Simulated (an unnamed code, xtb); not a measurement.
C3H7BrO2Si: 3 structures ranked

3 gas-phase structures of C3H7BrO2Si, from a drawn sample of its isomers (lower ones may exist). Each was relaxed with GFN2-xTB; where two conformers were screened, the lower at r2SCAN-D4/def2-SVP is listed:

A. `C=C(OC)O[SiH2]Br`, a singlet
B. `CC(=O)O[Si@H](C)Br`, a singlet
C. `C[Si]1(Br)OCCO1`, a singlet

Which do you expect lowest at r2SCAN-D4/def2-SVP, and how would the others follow?

Calculated order at r2SCAN-D4/def2-SVP: C (0.0), B (3.9), A (51.7) kcal/mol.

Energies above the lowest of each column, in kcal/mol; the last columns are at PBE-D3(BJ)/def2-SVP geometries:

| structure | GFN2-xTB | HF/STO-3G | r2SCAN-D4/def2-SVP | PBE-D3(BJ)/def2-SVP | CCSD(T)/def2-SVP + ΔMP2/def2-TZVPP |
| --- | --- | --- | --- | --- | --- |
| C | 0.0 | 0.0 | 0.0 | 0.0 | 0.0 |
| B | 14.0 | 26.4 | 3.9 | 2.8 | 11.6 |
| A | 28.3 | 65.0 | 51.7 | 49.3 | 58.2 |

Every level run on C puts it lowest or level with the lowest. Flexible structures stand in one conformer each, not always the lowest. The ΔMP2 step shifts differences by up to 8.7 kcal/mol, which makes them less sure. ΔMP2 is the change of the MP2 energy from the smaller to the larger basis.

Programs: unnamed code, xtb 6.7.1.

Wall times with 14 atoms in the input: unnamed code (15 runs), 0.22 to 44 s each. They ran on 4 threads of Arm Neoverse V2. The times give a sense of scale. The hosts were shared, and the unnamed code was a development build.
